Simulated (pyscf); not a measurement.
**1,1-elimination: Cl–GeH₂–GeH₃ (SMILES [Cl][GeH2][GeH3]) → Cl–GeH₃ (SMILES [Cl][GeH3]) + GeH₂ (SMILES [GeH2]) [singlet]**

Gas phase, singlet surface, charge 0. Bonds broken: Ge1–Ge2, Ge2–Cl3. Bonds formed: Ge1–Cl3. Optimised with ωB97X-D3(BJ)/def2-SVP in PySCF. Correlated levels are frozen-core, on RHF or UHF. ΔMP2 is the change of the MP2 total energy from the triple- to the quadruple-zeta basis.

Transition state (Å):

```xyz
8

Ge     0.9270    -1.1350     0.0407
Ge    -0.8219     0.5552     1.2725
Cl     0.8426    -0.8224     2.4273
H     -0.2353    -1.9113    -0.5839
H      2.0745    -2.1399     0.2929
H      1.5024     0.0254    -0.7755
H     -0.4470     1.9080     1.9571
H     -2.0498     0.1194     2.1337
```

One imaginary mode, 238i cm⁻¹; descent along it reached the two sides named, in the forms told below.

| bond | change | reactant side (Å) | saddle | product side |
|---|---|---|---|---|
| Ge1–Ge2 | breaks | 2.409 | 2.7 | 3.5 |
| Ge2–Cl3 | breaks | 2.171 | 2.450 | 2.7 |
| Ge1–Cl3 | forms | 3.7 | 2.409 | 2.204 |

Electronic energies relative to the reactant's lowest minimum found (kcal/mol):

```
level                             barrier  reaction energy  reverse barrier
--------------------------------  -------  ---------------  ---------------
ωB97X-D3(BJ)/def2-TZVP               47.9            +53.3             -5.5
PBE/def2-TZVP                        40.7            +47.2             -6.5
r²SCAN/def2-TZVP                     44.7            +51.3             -6.6
B3LYP-D3(BJ)/def2-TZVP               43.5            +45.3             -1.8
PBE0-D3(BJ)/def2-TZVP                45.0            +50.8             -5.8
M06-2X/def2-TZVP                     43.3            +45.2             -1.9
ωB97M-D3(BJ)/def2-TZVP               45.2            +44.3              0.9
HF/def2-TZVP                         53.9            +39.5             14.4
MP2/def2-QZVPP                       49.3            +52.4             -3.1
CCSD/def2-TZVPP                      50.2            +47.6              2.6
CCSD(T)/def2-TZVPP                   48.5            +48.9             -0.3
CCSD(T)/def2-TZVPP + ΔMP2(QZVPP)     48.0            +48.6             -0.6
```

With CCSD(T)/def2-TZVPP + ΔMP2(QZVPP) energies and thermal terms (ideal gas, 1 atm, RRHO with modes under 100 cm⁻¹ raised to 100, one conformer, R ln 2 for chiral ones without a mode under 150 cm⁻¹), in kcal/mol:

| T (K) | ΔH‡ | ΔG‡ | ΔH | ΔG |
|---|---|---|---|---|
| 298 | 46.7 | 47.3 | +46.0 | +36.2 |
| 600 | 46.2 | 48.0 | +45.3 | +26.5 |
| 900 | 45.7 | 49.0 | +44.3 | +17.3 |
| 1200 | 45.2 | 50.2 | +43.2 | +8.4 |

On the product side the descent ends in an adduct with a Cl–Ge contact, 12.8 kcal/mol under the separated species and 7.3 kcal/mol under the saddle at ωB97X-D3(BJ)/def2-TZVP. At ωB97X-D3(BJ), PBE, r²SCAN, B3LYP-D3(BJ), PBE0-D3(BJ), M06-2X, MP2, CCSD(T), CCSD(T) the saddle lies under the separated products, which points to a path from their complex (located at ωB97X-D3(BJ) alone), and parting the products costs more than the saddle. What is counted as broken (Cl–Ge) persists as a longer contact in the product adduct; parting that adduct is a step of its own. One saddle was located; it need not be the lowest between these sides. The CCSD(T) − MP2 part came from the unnamed code, without density fitting, on the same reference. The frozen core leaves the outer d or s,p core shells of the metals and heavy elements correlated in the MP2 and CC values, and def2-TZVPP describes them poorly, which can shift differences by a few kcal/mol. Elements up to Kr have no core potential and no relativistic terms here.
